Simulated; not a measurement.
Total energies of Cu(CNMe)(NH2) (C₂H₅CuN₂) from the program at PBE-D4/def2-TZVP, gas phase (1 Eh = 27.2114 eV = 2625.5 kJ/mol). The reference geometry is relaxed at r2SCAN-D4/def2-SVP.

```
                 state   geometry  energy (Eh)
      charge 0 singlet  reference  -1828.85713
      charge 1 doublet  reference  -1828.59381
free Cu atom (doublet)          –  -1640.24447
 free C atom (triplet)          –    -37.79597
 free N atom (quartet)          –    -54.53214
 free H atom (doublet)          –     -0.49962
```

(1) Work out the vertical ionisation energy to the doublet.

(2) What is the binding energy per atom against free atoms?

(1) E(charge 1 doublet) − E(charge 0 singlet) = -1828.59381 − (-1828.85713) = 0.26332 Eh = 7.17 eV. For comparison, −ε of the highest occupied level is 3.96 eV at this level, 3.21 eV less.

(2) Atoms: 1 × (-1640.24447) + 2 × (-37.79597) + 2 × (-54.53214) + 5 × (-0.49962) = -1827.39879 Eh. Binding: -1827.39879 − (-1828.85713) = 1.45834 Eh = 39.68 eV, or 3.97 eV for each of 10 atoms (no zero-point energy, no counterpoise term).

Timing: of two timed runs behind this (PBE-D4/def2-TZVP single point; inputs of 10 atoms), the shorter took 2.4 s of wall time and the longer 4 s, on 4 threads of AMD EPYC 7R43. Launch command: `dft run in.yaml --threads 4 --pin off --events-out ev --progress --plain --max-ram 3916MiB`. The hosts were shared, and the program was a development build.
